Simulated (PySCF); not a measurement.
C2H4Cl2Si, SMILES C=C[SiH](Cl)Cl. Heavy atoms are numbered as in [SiH:1]([Cl:2])([Cl:3])[CH:4]=[CH2:5]. Hydrogens are named by the atom that carries them.

Geometry optimised at B3LYP-D3(BJ)/def2-SVP. The values are those of a single conformer.

The numbers are results of PBE/def2-TZVP run with PySCF, not measurements.

ESP charges are fitted to the potential on shells at 1.4 to 2.0 van der Waals radii. Atomic charges (e), one atom of each kind:

| atom | IAO | ESP fit | Löwdin | Mulliken | meta-Löwdin |
|---|---|---|---|---|---|
| Si1 (SiH) | 0.93 | 0.01 | -0.34 | 0.47 | 0.80 |
| Cl2 | -0.30 | -0.07 | 0.23 | -0.21 | -0.27 |
| C4 (CH) | -0.44 | -0.08 | -0.32 | -0.18 | -0.36 |
| C5 (CH2) | -0.26 | -0.34 | -0.19 | -0.23 | -0.20 |
| H on Si1 | -0.12 | 0.06 | -0.02 | -0.02 | -0.09 |
| H on C4 | 0.17 | 0.15 | 0.15 | 0.12 | 0.14 |
| H on C5 | 0.15 | 0.18 | 0.13 | 0.13 | 0.12 |

Question: Give the Mayer and Wiberg (Löwdin basis) orders of the bonds. (The exact figures need the calculation; the answer reports its results.)

Answer: 
| bond | Mayer | Wiberg |
|---|---|---|
| Si1–Cl2 | 1.18 | 1.83 |
| Si1–Cl3 | 1.18 | 1.83 |
| Si1–C4 | 1.01 | 1.16 |
| C4–C5 | 1.90 | 2.20 |
